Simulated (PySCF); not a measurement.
PySCF input for Al2(mu-NH2)2(H)4 (Al2H8N2), SMILES [AlH2][NH2].[NH2][AlH2] (of the two monomers; the molecule is their bridged dimer), neutral, multiplicity 1, C-PCM-PBE0/def2-SVP. Coordinates come from a B3LYP-D3(BJ)/def2-SVP optimisation. The isomer is the one that the SMILES or the coordinates give; other isomers of the formula were not compared.

```python
import numpy as np
from pyscf import gto, scf, dft
from pyscf.solvent import pcm

mol = gto.M(
    atom='''
    Al    0.00000000   -0.00000000   -1.43019923
    Al   -0.00000000    0.00000000    1.43019923
    N     0.00000000   -1.36368545    0.00000000
    H     0.81730967   -1.97811968    0.00000000
    H    -0.81730967   -1.97811967    0.00000000
    H    -1.40011769    0.00000001   -2.18278983
    H     1.40011768   -0.00000000   -2.18278983
    N    -0.00000000    1.36368545   -0.00000000
    H     0.81730967    1.97811967   -0.00000000
    H    -0.81730967    1.97811968   -0.00000000
    H    -1.40011768    0.00000000    2.18278983
    H     1.40011769   -0.00000001    2.18278983
    ''',
    basis='def2-SVP',
    charge=0,
    spin=0,
    max_memory=1600,
    verbose=3,
)
mf = dft.RKS(mol, xc='pbe0').density_fit(auxbasis='def2-universal-jkfit')
mf.grids.level = 3
mf.conv_tol = 1e-9
mf.max_cycle = 100
mf.kernel()
res = {}
for name, eps in {'water': 78.355, 'acetone': 20.493, 'ethylethanoate': 5.9867}.items():
    s = mf.PCM()
    s.with_solvent.method, s.with_solvent.eps, s.with_solvent.lebedev_order = 'C-PCM', eps, 29
    s.kernel(mf.make_rdm1())
    res[name] = (s.e_tot, eps, s.dip_moment(), s.mo_energy, s.converged)
    print(f'{name}: electrostatic solvation free energy {(s.e_tot - mf.e_tot) * 627.509474:.3f} kcal/mol')
```

It prints:

```
converged SCF energy = -598.702334788137

WARN: PCM is an experimental feature. It is still in testing.
Features and APIs may be changed in the future.

converged SCF energy = -598.718092165089
Dipole moment(X, Y, Z, Debye):  0.00000,  0.00000, -0.00000
water: electrostatic solvation free energy -9.888 kcal/mol

WARN: PCM is an experimental feature. It is still in testing.
Features and APIs may be changed in the future.

converged SCF energy = -598.717418365076
Dipole moment(X, Y, Z, Debye): -0.00000,  0.00000, -0.00000
acetone: electrostatic solvation free energy -9.465 kcal/mol

WARN: PCM is an experimental feature. It is still in testing.
Features and APIs may be changed in the future.

converged SCF energy = -598.715268731366
Dipole moment(X, Y, Z, Debye):  0.00000,  0.00000, -0.00000
ethylethanoate: electrostatic solvation free energy -8.116 kcal/mol
```

The run converged.

Cost: about 80 core-seconds (a rough figure).
